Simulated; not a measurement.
All-electron atom: the americium ion Am57+ in [Kr] 4d2. Calculated with a radial shooting solver on a logarithmic mesh with Libxc functionals: scalar-relativistic Kohn-Sham, BLYP, spin-polarised, spherical densities, finite nucleus; open shells are filled with parallel spins first (spin-orbit coupling, left out, can overturn this in heavy ions); Fermi nuclear charge, rms radius 5.9048 fm. Some entries of the table are withheld. Estimate them.

orbital,occ.,eigenvalue (eV),<r^2> (bohr^2),r(max) (bohr)
1s up,1,-128619.0,0.0002390,0.007663
1s down,1,-128618.9,0.0002390,0.007663
2s up,1,-26943.83,0.003547,0.04594
2s down,1,-26940.53,0.003547,0.04594
2p up,3,-22714.69,0.003223,0.03960
2p down,3,-22711.82,0.003222,0.03960
3s up,1,-9141.724,0.02221,0.1295
3s down,1,-9139.959,0.02220,0.1295
3p up,3,-7965.617,0.02387,0.1327
3p down,3,-7963.639,0.02385,0.1327
3d up,5,-7024.802,0.01970,(1)
3d down,5,-7021.908,0.01969,(2)
4s up,1,-4298.115,0.08777,0.2753
4s down,1,-4289.173,0.08777,0.2752
4p up,3,-3865.919,0.09753,0.2902
4p down,3,-3857.067,0.09758,0.2902
4d up,2,-3491.800,0.09674,(3)
4d down,0,-3482.937,0.09679,(4)

Answer. 
(1) 3d up r(max) (bohr): 0.1083
(2) 3d down r(max) (bohr): 0.1083
(3) 4d up r(max) (bohr): 0.2846
(4) 4d down r(max) (bohr): 0.2845

Cost: the calculation behind this needed 0.26 s on one thread (processor not recorded).
